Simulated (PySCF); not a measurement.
**Steps of a relaxation of [RaCl3(NH3)]−**

[RaCl3(NH3)]− (singlet). PySCF 2.14.0, RKS PBE0, Ra CRENBL with ECP78, Cl def2-SVP, N def2-SVP, H def2-SVP; non-relativistic Hamiltonian with scalar-relativistic core potentials where named; density fitting; no spin-orbit coupling. Origin of the start: template. Columns: position (Å) and force (eV/Å). Energies are counted from the last step; some of the 14 steps are shown. Forces carry noise of the integration grid, about 0.01 to 0.03 eV/Å.

Run from Python with OMP_NUM_THREADS=2. Where DIIS fails, smearing, a level shift and second-order steps follow.
It took 75 s on 2 threads of Arm Neoverse V1 (shared host), from the converged density of the start.

```xyz
8
step 0  E = 0.296 eV
Ra   -0.0885    0.0885   -0.0885     0.65   -0.65    0.65
Cl    1.6243    1.8013    1.6243    -0.18    0.06   -0.18
Cl   -1.8013   -1.6243    1.6243    -0.06    0.18   -0.18
Cl    1.6243   -1.6243   -1.8013    -0.18    0.18   -0.06
N    -1.7570    1.7570   -1.7570    -0.24    0.24   -0.24
H    -2.3702    2.3702   -1.2200    -0.02    0.02    0.04
H    -1.2200    2.3702   -2.3702     0.04    0.02   -0.02
H    -2.3702    1.2200   -2.3702    -0.02   -0.04   -0.02
```

```xyz
8
step 4  E = 0.039 eV
Ra    0.1555   -0.1555    0.1555    -0.13    0.13   -0.13
Cl    1.4476    2.2208    1.4476    -0.11   -0.19   -0.11
Cl   -2.2208   -1.4476    1.4476     0.19    0.11   -0.11
Cl    1.4476   -1.4476   -2.2208    -0.11    0.11    0.19
N    -1.6325    1.6325   -1.6325     0.15   -0.15    0.15
H    -2.2381    2.2381   -1.0798     0.00    0.00    0.00
H    -1.0798    2.2381   -2.2381     0.00    0.00    0.00
H    -2.2381    1.0798   -2.2381     0.00    0.00    0.00
```

```xyz
8
step 9  E = 0.003 eV
Ra    0.1398   -0.1398    0.1398    -0.06    0.06   -0.06
Cl    1.3667    2.2424    1.3667     0.02    0.03    0.02
Cl   -2.2424   -1.3667    1.3667    -0.03   -0.02    0.02
Cl    1.3667   -1.3667   -2.2424     0.02   -0.02   -0.03
N    -1.5798    1.5798   -1.5798    -0.01    0.01   -0.01
H    -2.1886    2.1886   -1.0325     0.02   -0.02    0.02
H    -1.0325    2.1886   -2.1886     0.02   -0.02    0.02
H    -2.1886    1.0325   -2.1886     0.02   -0.02    0.02
```

Q: Where does the relaxation end?

A: It converges at step 13 in C3v:
```xyz
8
step 13  E = 0
Ra    0.1255   -0.1255    0.1255
Cl    1.3648    2.2530    1.3648
Cl   -2.2530   -1.3648    1.3648
Cl    1.3648   -1.3648   -2.2530
N    -1.5756    1.5756   -1.5756
H    -2.1812    2.1812   -1.0225
H    -1.0225    2.1812   -2.1812
H    -2.1812    1.0225   -2.1812
```

Q: How did the contacts change?

A: 
```csv
contact,start (Å),end (Å)
Ra1–Cl2 (Cl),2.967,2.955
Ra1–Cl3 (Cl),2.967,2.955
Ra1–Cl4 (Cl),2.967,2.955
Ra1–N5 (NH3),2.890,2.946
```
